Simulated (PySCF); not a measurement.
# NMR parameters of Cu(py)(OtBu)

Cu(py)(OtBu), C9H14CuNO, point group C1.

Bonds: Cu1-N2, Cu1-O13, N2-C3, N2-C7, C3-C4, C4-C5, C5-C6, C6-C7, O13-C14, C14-C15, C14-C16, C14-C17. C3 carries H8; C4 carries H9; C5 carries H10; C6 carries H11; C7 carries H12; C15 carries H18, H19, H20; C16 carries H21, H22, H23; C17 carries H24, H25, H26.

GIAO calculations in PySCF 2.14 on the PBE0-D3(BJ)/def2-SVP structure: isolated species, non-relativistic, equivalent atoms averaged; basis pcSseg-1 (pcSseg-2 on Cu).

**Question.** Give the isotropic shieldings (ppm) with B3LYP, PBE, PBE0.

**Answer.** 
```
                              atoms                          environment  B3LYP    PBE   PBE0
                                Cu1                    Cu bonded to N, O    397    -29    474
                                O13               oxygen bonded to C, Cu  239.3  186.9  248.6
                                 N2           nitrogen bonded to 2 C, Cu  -26.8   -9.4  -19.3
                              C3/C7             carbon bonded to C, N, H   23.3   29.7   28.9
                                 C5              carbon bonded to 2 C, H   35.8   43.5   40.9
                              C4/C6              carbon bonded to 2 C, H   47.6   50.2   53.3
                                C14              carbon bonded to 3 C, O  110.3  109.0  117.5
                        C15/C16/C17              carbon bonded to C, 3 H  139.1  140.0  145.0
                             H8/H12  hydrogen on a carbon bonded to C, N  22.80  22.87  22.57
                                H10   hydrogen on a carbon bonded to 2 C  23.71  23.89  23.42
                             H9/H11   hydrogen on a carbon bonded to 2 C  24.10  24.12  23.82
H18/H19/H20/H21/H22/H23/H24/H25/H26     hydrogen on a carbon bonded to C  30.24  29.97  30.13
                 HOMO–LUMO gap (eV)                                    –   2.84   1.37   3.21
```

**Question.** And the chemical shifts, against references computed in the same way?

**Answer.** 
```csv
atoms,"nucleus, reference",B3LYP,PBE,PBE0
O13,"¹⁷O, H2O",94.7,147.8,86.0
N2,"¹⁵N, NH3",290.4,274.5,284.9
C3/C7,"¹³C, TMS",155.9,150.3,155.6
C5,"¹³C, TMS",143.4,136.5,143.5
C4/C6,"¹³C, TMS",131.6,129.8,131.1
C14,"¹³C, TMS",68.9,71.1,66.9
C15/C16/C17,"¹³C, TMS",40.1,40.0,39.4
H8/H12,"¹H, TMS",8.58,8.33,8.70
H10,"¹H, TMS",7.67,7.31,7.84
H9/H11,"¹H, TMS",7.29,7.08,7.44
H18/H19/H20/H21/H22/H23/H24/H25/H26,"¹H, TMS",1.15,1.22,1.13
```

**Question.** Which part of the shielding of Cu1 depends on the functional?

**Answer.** Diamagnetic: B3LYP 2411, PBE 2410, PBE0 2411 ppm; paramagnetic: B3LYP -2014, PBE -2439, PBE0 -1937 ppm. The diamagnetic part, set mainly by inner electrons, hardly moves; the paramagnetic part goes with low-lying magnetically allowed excitations and carries the spread.

Experimental scales use liquid or dissolved standards, which lie at an offset from isolated NH3 (liquid NH3: subtract about 20 ppm) and H2O (liquid H2O: subtract about 36 ppm). Unscaled 15N shifts of sp2 nitrogen come out 20 to 40 ppm too high even then.

Wall-clock times with 26 atoms in the input: B3LYP/pcSseg-1 Cu:pcSseg-2 NMR shielding, 45 s; PBE0/pcSseg-1 Cu:pcSseg-2 NMR shielding, 60 s; PBE/pcSseg-1 Cu:pcSseg-2 NMR shielding, 68 s. They ran on 2 threads of AMD EPYC 9R45. The times give a sense of scale, and aren't a controlled comparison. The hosts were shared with other jobs.
